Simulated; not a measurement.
Species: Fr4+. Configuration: [Xe] 4f14 5d9 6s2 6p3 6d1 (not the ground configuration). Method: scalar-relativistic Kohn-Sham, LDA (Slater exchange, VWN5 correlation), spin-polarised, spherical densities, point nucleus; open shells are filled with parallel spins first (spin-orbit coupling, left out, can overturn this in heavy ions); computed with a radial shooting solver on a logarithmic mesh with Libxc functionals.

Normalised radial functions P(r) = r R(r), r in bohr:

| r | 5p down | 6p up |
|---|---|---|
| 0.001949 | 0.0119 | 0.0051 |
| 0.003051 | 0.0243 | 0.0103 |
| 0.004814 | 0.0495 | 0.0210 |
| 0.007595 | 0.0971 | 0.0413 |
| 0.01198 | 0.1783 | 0.0758 |
| 0.01891 | 0.2891 | 0.1229 |
| 0.02983 | 0.3691 | 0.1567 |
| 0.04706 | 0.2604 | 0.1099 |
| 0.07366 | -0.1514 | -0.0656 |
| 0.1162 | -0.5146 | -0.2177 |
| 0.1834 | -0.0117 | 0.0028 |
| 0.2893 | 0.7416 | 0.3092 |
| 0.4564 | -0.1078 | -0.0991 |
| 0.7201 | -1.2792 | -0.4517 |
| 1.136 | -0.8243 | 0.2915 |
| 1.778 | -0.1490 | 0.8647 |
| 2.806 | -0.0055 | 0.4536 |
| 4.427 | 0.0000 | 0.0572 |
| 6.984 | 0.0000 | 0.0010 |

5p down: eigenvalue -192.34 eV, 3 radial nodes at r = 0.0642, 0.184, 0.442 bohr, <r> = 0.841 bohr, 90 % of the charge inside 1.20 bohr. 6p up: eigenvalue -52.290 eV, 4 radial nodes at r = 0.0641, 0.183, 0.426, 0.992 bohr, <r> = 1.94 bohr, 90 % of the charge inside 2.75 bohr.

Cost: the calculation behind this took 0.47 s (wall time) on one thread of Arm Neoverse N1. The host was shared, so the time is rough.
